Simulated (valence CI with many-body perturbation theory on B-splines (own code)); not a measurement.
**Hs XLV: electric-dipole lines**

Level of theory: relativistic CI+MBPT: four valence electrons over a frozen Dirac-Fock core [Kr] 4d10 4f14, a basis of 11 s, 11 p, 9 d, 7 f, 5 g, 2 h, 1 i functions for each j, with the one-electron correlation potential Σ1, the two-electron term Σ2, the three-electron term Σ3, Breit, model QED; selected CI, second order for the rest (own B-spline code, finite nucleus).

No measured spectrum was set against this ion. As an estimate, large intervals hold to a few tenths of a per cent, small ones and those within an open d or f shell to about a per cent. The list stops below the first excitations out of the core. The start configuration was taken from a lighter ion of the sequence.

Lines 1 to 5 of 5 in falling wavelength, among levels below 341.13 eV, chosen from the strongest by gf and those to the six lowest levels. Wavelengths and rates use the calculated energies. Electric multipoles are in the length gauge, E1 and E2 with the static RPA response of the core. Weak lines are less certain than strong ones. Lines between different terms over intervals too small for the method are left out, as are lines whose strength nearly cancels.

Levels are named by their leading jj configuration (3d3/2^4 stands for four electrons in 3d with j = 3/2), which in mixed levels can hold well under half, so a name can repeat and another be missing.

```json
{"λ vac (nm)": "12.46", "Upper": "(5s 5p1/2^2 5p3/2) J=2", "Lower": "(5s^2 5p1/2 5p3/2) J=2", "A (s⁻¹)": "2.09e+10", "S (a.u.)": "9.99e-02"}
{"λ vac (nm)": "12.06", "Upper": "(5s 5p1/2^2 5p3/2) J=2", "Lower": "(5s^2 5p1/2 5p3/2) J=1", "A (s⁻¹)": "2.25e+10", "S (a.u.)": "9.72e-02"}
{"λ vac (nm)": "11.20", "Upper": "(5s 5p1/2^2 5p3/2) J=1", "Lower": "(5s^2 5p1/2 5p3/2) J=2", "A (s⁻¹)": "6.13e+10", "S (a.u.)": "1.27e-01"}
{"λ vac (nm)": "10.87", "Upper": "(5s 5p1/2^2 5p3/2) J=1", "Lower": "(5s^2 5p1/2 5p3/2) J=1", "A (s⁻¹)": "1.68e+10", "S (a.u.)": "3.20e-02"}
{"λ vac (nm)": "3.864", "Upper": "(5s 5p1/2^2 5p3/2) J=1", "Lower": "(5s^2 5p1/2^2) J=0", "A (s⁻¹)": "1.88e+12", "S (a.u.)": "1.61e-01"}
```

Run time: the calculation behind this took 92 s on one thread of Intel Xeon Platinum 8488C (Sapphire Rapids). The host was shared with other jobs, which can slow a run.
